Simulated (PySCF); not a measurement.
CH9N3Sn, SMILES [CH3][Sn]([NH2])([NH2])[NH2].

Geometry: B3LYP-D3(BJ)/def2-SVP. The def2 effective core potentials stand for the cores of Sn; spin–orbit coupling is left out. Other conformers were not sampled.

Vertical ionisation energy (IE) and electron affinity (EA) in eV. Rows of orbital energies are one-electron estimates. Where ΔSCF, EOM or ADC give a negative EA the extra electron is unbound and the value depends on the basis.

```tsv
level	IE	EA
−ε(HOMO), −ε(LUMO), r2SCAN/def2-TZVP (PySCF)	5.62	0.66
−ε(HOMO), −ε(LUMO), PBE/def2-TZVP (PySCF)	5.33	1.05
```
